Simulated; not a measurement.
Calculated with an electronic-structure code (gas phase, PBE0-D4/def2-TZVP geometries, no zero-point term in ΔE). CBS: MP2 limit from def2 TZ/QZ plus the TZ coupled-cluster correction, frozen cores. This one scheme is used for every species. DFT in def2-TZVPP. B3LYP here is the variant with VWN-RPA as its local correlation; programs differ in this.

`FC(F)([SiH3])Cl` + H₂ → `FC(F)Cl` + SiH₄  (hydrogenolysis of a C–Si bond)

| level | ΔE (kcal/mol) |
| --- | --- |
| ωB97M-V | -10.8 |
| B3LYP | -13.4 |

Q: What does CCSD(T)/CBS give? (Estimate.)

A: Computed: -10.8 kcal/mol. The listed levels differ from it by 0.0, -2.6 kcal/mol.

Largest T1 diagnostic among the species: 0.012.

From PBE to PBE0 (25 % exact exchange), in def2-TZVPP and without D4, ΔE moves by −1.9 kcal/mol. In def2-TZVPP, CCSD(T) changes the Hartree–Fock value by +6.5 kcal/mol (the triples alone add +1.4 kcal/mol) and MP2 changes it by +7.5 kcal/mol. The D4 term adds +2.5 kcal/mol with B3LYP and +1.3 kcal/mol with PBE0; it sums over pairs of atoms, weighted by their polarisabilities, and B3LYP, whose exchange is more repulsive, gets the larger term.

CCSD(T)/CBS has its own doubt, a few kJ/mol and more with outer-core shells, so smaller differences from it don't rank the levels.

Wall times of runs on species here (2 to 8 atoms): PBE0-D4/def2-TZVPP single point (4 runs), 0.05 to 2.5 s each on 2 to 4 threads; PBE0-D4/def2-TZVP vibrational analysis (3 runs), 0.15 to 28 s each on 2 threads. The processor was Arm Neoverse V1 (where recorded). Some hosts were shared with other jobs. The program was a development build.
